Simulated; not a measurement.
All numbers were calculated with an electronic-structure code.

A structure relaxed at PBE0-D4/def2-TZVP, charge 0, multiplicity 1:

Cartesian coordinates in Å:
```
Cl 2.216 1.167 0.182
C 0.799 0.913 1.239
Si -0.726 0.556 0.182
Ge -0.332 -1.321 -1.224
H 1.033 0.082 1.905
H 0.675 1.813 1.841
H -1.868 0.284 1.101
H -1.042 1.763 -0.625
H 0.287 -2.465 -0.403
H 0.618 -0.971 -2.377
H -1.660 -1.821 -1.819
```

(1) Give its formula and SMILES.

(2) Summarise the bond lengths by kind.

Results:

(1) CH7ClGeSi, `ClC[SiH2][GeH3]`.

(2) 1 × C–Cl 1.786 Å; 1 × C–Si 1.890 Å; 2 × C–H 1.090 Å; 1 × Ge–Si 2.378 Å; 2 × H–Si 1.486 to 1.491 Å; 3 × Ge–H 1.535 to 1.539 Å.

Wall time of a run on this molecule (11 atoms): PBE0-D4/def2-TZVP relaxation, 28 s. It ran on 4 threads of Arm Neoverse V1. The host was shared, so the time is rough. The program was a development build.
